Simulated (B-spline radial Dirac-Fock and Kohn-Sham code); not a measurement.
## Neutral nobelium: differential elastic cross section for electrons at 1.02 keV

These are calculated numbers from a B-spline atomic structure program; the model is relativistic (Dirac) partial waves in the static field of the Dirac-Fock atom with Furness-McCarthy exchange, without polarisation or absorption potentials.

```
θ (°)  dσ/dΩ (a₀²/sr)  Sherman function
    5            81.0             0.001
   10            19.1             0.004
   15            6.14             0.003
   20            2.61            -0.011
   25            1.39            -0.038
   30           0.808            -0.058
   35           0.537            -0.032
   40           0.458             0.044
   45           0.451             0.112
   50           0.420             0.149
   55           0.326             0.167
   60           0.193             0.162
   65          0.0777             0.040
   70          0.0334            -0.579
   75          0.0768            -0.376
   80           0.178            -0.135
   85           0.279            -0.031
   90           0.322             0.031
   95           0.282             0.083
  100           0.179             0.145
  105          0.0698             0.242
  110          0.0123            -0.114
  115          0.0403            -0.574
  120           0.143            -0.293
  125           0.268            -0.196
  130           0.352            -0.152
  135           0.346            -0.131
  140           0.251            -0.128
  145           0.114            -0.154
  150          0.0146            -0.352
  155          0.0280             0.104
  160           0.187             0.035
  165           0.465             0.014
  170           0.781             0.006
  175            1.03             0.002
```

The total elastic cross section is 11.3 a₀², the first transport cross section 2.73 a₀² and the second, weighted with (3/2) sin²θ, 2.92 a₀². The mean deflection is ⟨1 − cos θ⟩ = 0.241, and 11 % of the collisions scatter beyond 90°.

On this grid of angles the cross section has minima near 70°, 110°, 150°, from interference among the few low partial waves with large phase shifts.

Phase shifts modulo π (rad) for κ = −1 to −5: -0.126, 0.610, 1.559, -0.687, 0.365.
